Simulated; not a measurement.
`C=C[CH2][GeH3]` and `C=C[CH2][InH2]` differ in one atom or group.

PBE0-D4/def2-TZVP geometries, multiplicity 1. Each molecule was computed in one conformer, which needn't be the lowest.

Elements past krypton have def2 core potentials. Scalar relativity is left out up to krypton.

```tsv
property	`C=C[CH2][GeH3]`
ideal-gas entropy at 298 K and 1 bar (rigid rotor, harmonic PBE0-D4/def2-TZVP) / J/(mol·K)	333
HOMO energy (ωB97M-V/def2-TZVPP) / eV	-9.28
LUMO energy (PBE0/def2-TZVPP) / eV	0.11
HOMO–LUMO gap (B3LYP/def2-TZVPP) / eV	6.77
LUMO energy (PBE/def2-TZVPP) / eV	-0.88
HOMO–LUMO gap (PBE0/def2-TZVPP) / eV	7.22
```

**Question.** What does the change do to each property? (Estimate.)

**Answer.** The program gave:
```json
{"property": "ideal-gas entropy at 298 K and 1 bar (rigid rotor, harmonic PBE0-D4/def2-TZVP) / J/(mol·K)", "`C=C[CH2][InH2]`": "335", "shift": "2"}
{"property": "HOMO energy (ωB97M-V/def2-TZVPP) / eV", "`C=C[CH2][InH2]`": "-8.44", "shift": "0.84"}
{"property": "LUMO energy (PBE0/def2-TZVPP) / eV", "`C=C[CH2][InH2]`": "-1.03", "shift": "-1.14"}
{"property": "HOMO–LUMO gap (B3LYP/def2-TZVPP) / eV", "`C=C[CH2][InH2]`": "4.93", "shift": "-1.84"}
{"property": "LUMO energy (PBE/def2-TZVPP) / eV", "`C=C[CH2][InH2]`": "-1.77", "shift": "-0.89"}
{"property": "HOMO–LUMO gap (PBE0/def2-TZVPP) / eV", "`C=C[CH2][InH2]`": "5.35", "shift": "-1.87"}
```

With PBE0 the HOMO rises by 0.71 eV and the LUMO falls by 1.14 eV, so the gap narrows by about 1.85 eV. PBE moves the HOMO by 0.59 eV and ωB97M-V by 0.84 eV. The zero-point energy changes by -31.5 kJ/mol with -3 modes.

B3LYP here is the variant with VWN-RPA as its local correlation; programs differ in this.

Wall times of runs on species here (11 to 12 atoms): PBE0-D4/def2-TZVPP single point (2 runs), 2.1 to 2.7 s each; B97M-V/def2-TZVPP single point (2 runs), 5 to 9 s each; wB97M-V/def2-TZVPP single point (2 runs), 7 to 11 s each; PBE0-D4/def2-TZVP relaxation (2 runs), 21 s to 1.8 min each; PBE0-D4/def2-TZVP vibrational analysis (2 runs), 1.8 to 2.4 min each. They ran on 4 threads of Arm Neoverse V1 or Intel Xeon Platinum 8488C. The hosts were shared, and the program was a development build.
